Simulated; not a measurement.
Values are calculated unless marked as measured or tabulated.
Valence configurations of the fermium ion Fm3+ (all share [Rn]). Code: a radial shooting solver on a logarithmic mesh with Libxc functionals. Model: Dirac Kohn-Sham, PBE, spin-unpolarised, spherical densities, point nucleus; open shells fill j = l - 1/2 first. Energies are relative to 5f11; eigenvalues in eV.

| valence | E (eV) | e(5f5/2) | e(5f7/2) | e(6d3/2) | e(7p1/2) | e(7p3/2) |
|---|---|---|---|---|---|---|
| 5f11 | 0.000 | -35.522 | -33.444 | - | - | - |
| 5f10.5 7s0.5 | 4.999 | -38.888 | -36.757 | - | - | - |
| 5f10 6d1 | 10.735 | -40.158 | -37.983 | -25.774 | - | - |
| 5f10 7s1 | 11.185 | -42.355 | -40.171 | - | - | - |
| 5f10 7p1 | 16.929 | -43.327 | -41.140 | - | -21.379 | - |
| 5f9 7s2 | 27.308 | -49.544 | -47.253 | - | - | - |
| 5f9.5 7p1.5 | 27.541 | -47.344 | -45.102 | - | -22.401 | - |
| 5f8.5 7p2.5 | 54.945 | -55.957 | -53.605 | - | -24.536 | -21.242 |
| 5f8 7p3 | 72.028 | -60.543 | -58.135 | - | -25.644 | -22.150 |
| 5f7 6d1 7p3 | 95.551 | -65.679 | -63.174 | -37.952 | -26.162 | -22.499 |

NIST lists [Rn] 5f11 as the ground configuration; this level of theory agrees among the configurations tried. The energies are those of spherical spin-averaged densities, not of single terms.

Cost: 10 timed runs behind this took 0.28 to 0.31 s of wall time each (median 0.29 s), on one thread (processor not recorded).
